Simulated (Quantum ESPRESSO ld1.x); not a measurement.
Md XXI, 81 electrons, occupied as [Hg] 5f1.

Calculated with ld1.x of Quantum ESPRESSO 7.5: Dirac Kohn-Sham, PBEsol, spin-unpolarised, spherical densities, point nucleus; open shells fill j = l - 1/2 first.

Energy parts (eV):
part                    energy
total                  -971975
kinetic                1271957
electron-nucleus      -2548005
Hartree                 318911
exchange-correlation    -14838

Orbitals (lengths in bohr, moments of r in powers of bohr; r(max) is where P^2 peaks):
orbital  occ.  eigenvalue (eV)    r(max)  small-component weight
1s1/2       2          -146657  0.006742                1.60e-01
2s1/2       2         -28783.6   0.04173                3.84e-02
2p1/2       2         -27832.0   0.02890                3.85e-02
2p3/2       4         -21665.7   0.03910                3.11e-02
3s1/2       2         -7815.81    0.1186                1.33e-02
3p1/2       2         -7387.28    0.1092                1.33e-02
3p3/2       4         -5931.19    0.1292                1.11e-02
3d3/2       4         -5286.13   0.09856                1.10e-02
3d5/2       6         -5009.25    0.1037                1.05e-02
4s1/2       2         -2425.04    0.2627                5.04e-03
4p1/2       2         -2227.73    0.2580                4.93e-03
4p3/2       4         -1828.56    0.2955                4.09e-03
4d3/2       4         -1525.62    0.2819                3.87e-03
4d5/2       6         -1455.14    0.2921                3.68e-03
4f5/2       6         -1056.89    0.2427                3.35e-03
4f7/2       8         -1037.06    0.2470                3.27e-03
5s1/2       2         -893.568    0.5296                1.83e-03
5p1/2       2         -810.531    0.5391                1.74e-03
5p3/2       4         -699.355    0.6092                1.45e-03
5d3/2       4         -576.601    0.6355                1.27e-03
5d5/2       6         -558.636    0.6554                1.21e-03
5f5/2       1         -412.118    0.7094                9.40e-04
5f7/2       0         -408.014    0.7187                9.22e-04
6s1/2       2         -432.641    0.9973                7.36e-04

The highest occupied level is 5f5/2 at -412.12 eV. The density falls to 0.001 e/bohr^3 at r = 1.93 bohr. Summed over all electrons, <r^2> = 14.92 bohr^2, which gives a Langevin (diamagnetic) susceptibility term of -11.8 x 10^-6 cm^3/mol.

Cost: the calculation behind this took 2.4 s on one thread (processor not recorded).
